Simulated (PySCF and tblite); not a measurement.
Values are calculated unless marked as measured or tabulated.
5 regioisomers of C₅H₈GeN₂:

```csv
isomer,SMILES
A,[CH3:1][c:2]1[n:3][cH:4][c:5]([GeH3:6])[cH:7][n:8]1
B,[CH3:1][c:2]1[n:3][cH:4][n:5][cH:6][c:7]1[GeH3:8]
C,[CH3:1][c:2]1[cH:3][c:4]([GeH3:5])[n:6][cH:7][n:8]1
D,[CH3:1][c:2]1[cH:3][n:4][c:5]([GeH3:6])[n:7][cH:8]1
E,[CH3:1][c:2]1[n:3][cH:4][cH:5][c:6]([GeH3:7])[n:8]1
```

Each isomer is a Boltzmann average at 298.15 K over at most 2 conformers: GFN2-xTB geometries, energies PBE0/def2-SVP (IEF-PCM, water) (D3(BJ) added where defined), GIAO shieldings KT3/pcSseg-1 (IEF-PCM, water), GFN2-xTB thermal terms. Programs: PySCF with density fitting and tblite.

Question: What shifts does each isomer give (ppm)?

Answer: 
A: ¹H (against TMS): 8.84 (H4/H7, 2H), 2.88 (H1, 3H). ¹³C (against TMS): 163.0 (C2), 156.4 (C4/C7), 118.7 (C5), 28.9 (C1).

B: ¹H (against TMS): 9.09 (H4, 1H), 8.76 (H6, 1H), 2.77 (H1, 3H). ¹³C (against TMS): 165.4 (C2), 156.1 (C6), 153.3 (C4), 122.9 (C7), 29.0 (C1).

C: ¹H (against TMS): 9.02 (H7, 1H), 7.74 (H3, 1H), 2.71 (H1, 3H). ¹³C (against TMS): 163.6 (C4), 159.3 (C2), 151.2 (C7), 124.9 (C3), 27.4 (C1).

D: ¹H (against TMS): 8.69 (H3/H8, 2H), 2.39 (H1, 3H). ¹³C (against TMS): 164.3 (C5), 150.3 (C3/C8), 128.7 (C2), 19.1 (C1).

E: ¹H (against TMS): 8.66 (H4, 1H), 7.46 (H5, 1H), 2.84 (H1, 3H). ¹³C (against TMS): 165.4 (C6), 161.5 (C2), 149.2 (C4), 121.7 (C5), 28.9 (C1). H not on carbon is left out.

Spin–orbit effects of the heavy atoms on shieldings are missing. Shifts are unscaled: against experiment ¹³C can be off by 15 ppm or more and ¹H by 0.8 ppm. At least one structure keeps an imaginary mode at the tight-binding level.

Run time: the calculation behind this (16 atoms in its input) took 5.9 min on one thread of Arm Neoverse N1, with a peak memory of 0.96 GiB. The host was shared with other jobs.
